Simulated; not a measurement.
Gas-phase electronic energies from the program, PBE0-D4/def2-TZVP geometries. CBS: MP2 limit from def2 TZ/QZ plus the TZ coupled-cluster correction, frozen cores. This one scheme is used for every species. Functionals use def2-TZVPP. B3LYP here is the variant with VWN-RPA as its local correlation; programs differ in this. One conformer a species, not always the lowest.

Consider the ligand exchange at a B–C bond: `BC(F)CCl` + `[OH][Al]([OH])[F]` → `B[O][Al]([OH])[F]` + `FCCCl`.

`BC(F)CCl`:

```xyz
10

B     0.409    1.455   -0.176
C     0.030   -0.013   -0.535
F    -0.942   -0.119   -1.517
C    -0.335   -0.890    0.638
Cl   -0.389   -2.619    0.209
H    -0.003    2.366   -0.824
H     1.180    1.636    0.719
H     0.972   -0.408   -0.967
H    -1.322   -0.632    1.020
H     0.401   -0.777    1.432
```

`[OH][Al]([OH])[F]`:

```xyz
6

O    -0.099   -0.466   -1.533
Al   -0.118    0.088    0.052
O     1.158   -0.327    1.063
F    -1.360    1.020    0.604
H    -0.791   -0.268   -2.161
H     1.211   -0.047    1.974
```

`B[O][Al]([OH])[F]`:

Cartesian coordinates in Å:
```
B 0.822 1.755 -0.233
O 0.177 0.615 0.027
Al -0.600 -0.821 0.352
O -0.260 -2.170 -0.585
F -1.681 -0.877 1.584
H 1.869 1.979 0.315
H 0.344 2.540 -1.010
H -0.671 -3.021 -0.450
```

`FCCCl`:

```xyz
8

F    -1.680   -0.326    0.615
C    -0.359   -0.604    0.325
C     0.261    0.620   -0.302
Cl    1.963    0.280   -0.679
H    -0.325   -1.454   -0.362
H     0.153   -0.868    1.254
H     0.231    1.468    0.381
H    -0.243    0.884   -1.231
```

```
            species  B3LYP energy (Eh)
         `BC(F)CCl`         -664.19958
`[OH][Al]([OH])[F]`         -494.27269
`B[O][Al]([OH])[F]`         -519.76513
            `FCCCl`         -638.76597
```

Task: Work out ΔE.

Result: ΔE = (-519.76513) + (-638.76597) − (-664.19958) − (-494.27269) = -0.05883 Eh = -1.60 eV. CCSD(T)/CBS gives -1.53 eV.

Largest T1 diagnostic among the species: 0.013.

From PBE to PBE0 (25 % exact exchange), in def2-TZVPP and without D4, ΔE moves by −0.04 eV. In def2-TZVPP, CCSD(T) changes the Hartree–Fock value by +0.19 eV (the triples alone add +0.02 eV) and MP2 changes it by +0.19 eV.

Wall times of runs on species here (6 to 10 atoms): PBE0-D4/def2-TZVPP single point (4 runs), 2.1 to 3.4 s each on 2 to 4 threads; PBE0-D4/def2-TZVP relaxation (4 runs), 15 to 34 s each on 2 to 4 threads; CCSD(T)/def2-TZVPP single point (4 runs), 2.2 s to 2.2 min each on 2 to 4 threads, plus one NVIDIA H100 GPU for one of the runs; PBE0-D4/def2-TZVP vibrational analysis (3 runs), 64 s to 2.1 min each on 2 to 4 threads. They ran on AMD EPYC 7R13 or Arm Neoverse V1 (where recorded). Some hosts and some GPUs were shared, and the program was a development build.
